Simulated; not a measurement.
Exchange energies: the exact (Fock) value of the Kohn-Sham orbitals and density-functional approximations, in hartree. Species: Te4+ [Kr] 4d10 5s2; At2+ [Hg] 6p3. Calculated with a radial shooting solver on a logarithmic mesh with Libxc functionals: non-relativistic Kohn-Sham, exchange-only PBE, spin-polarised, spherical densities, point nucleus. Every spin shell is full or empty, so the densities are truly spherical. Functionals are evaluated on that one density, not self-consistently.

functional,Te4+,At2+
exact,-167.566,-379.722
LDA,-159.52,-365.54
PBE,-166.86,-378.31
PBEsol,-163.81,-372.94
revPBE,-167.09,-378.62
RPBE,-167.18,-378.74
WC,-166.14,-377.30
B86b,-167.56,-379.58
G96,-168.16,-381.38
TPSS,-167.07,-377.93
revTPSS,-166.02,-376.21
SCAN,-167.84,-379.81
r2SCAN,-167.38,-378.91
Tao-Mo,-166.21,-376.45
MVS,-167.68,-379.91

Cost: of two timed runs behind this, the shorter needed 0.32 s of wall time and the longer 0.49 s, on one thread (processor not recorded).
